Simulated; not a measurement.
Question: The mean radii <r> (bohr) of the occupied orbitals of an atom or ion are listed with their occupations. All-electron calculation, scalar-relativistic Kohn-Sham, BP86, spin-polarised, spherical densities, point nucleus. Program: a radial shooting solver on a logarithmic mesh with Libxc functionals.

| orbital | occ. | <r> |
|---|---|---|
| 1s up | 1 | 0.01277 |
| 1s down | 1 | 0.01277 |
| 2s up | 1 | 0.05362 |
| 2s down | 1 | 0.05362 |
| 2p up | 3 | 0.05065 |
| 2p down | 3 | 0.05064 |
| 3s up | 1 | 0.1385 |
| 3s down | 1 | 0.1385 |
| 3p up | 3 | 0.1439 |
| 3p down | 3 | 0.1439 |
| 3d up | 5 | 0.1312 |
| 3d down | 5 | 0.1312 |
| 4s up | 1 | 0.2986 |
| 4s down | 1 | 0.2986 |
| 4p up | 3 | 0.3237 |
| 4p down | 3 | 0.3237 |
| 4d up | 5 | 0.3351 |
| 4d down | 5 | 0.3351 |
| 4f up | 7 | 0.3275 |
| 4f down | 7 | 0.3274 |
| 5s up | 1 | 0.6135 |
| 5s down | 1 | 0.6117 |
| 5p up | 3 | 0.6933 |
| 5p down | 3 | 0.6906 |
| 5d up | 5 | 0.8052 |
| 5d down | 5 | 0.8013 |
| 6s up | 1 | 1.325 |
| 6p up | 3 | 1.617 |
| 6p down | 3 | 1.650 |
| 5f up | 7 | 1.164 |
| 6d up | 1 | 2.280 |

Name the element and its charge. Open shells, if any, are filled with parallel spins first.

Answer: Z = 96, curium, charge +3: Cm3+ in [Xe] 4f14 5d10 5f7 6s1 6p6 6d1. The 1s radius gives Z: for a bare nucleus <r> = (2 gamma + 1)/(2Z) with gamma = sqrt(1 - (Z/c)^2), 0.01264 bohr for Z = 96, and screening makes it slightly larger (0.01277 here). The occupations add up to 93, and the charge is Z minus that.

Time and hardware: the run behind this took 0.38 s of wall time on one thread (processor not recorded).
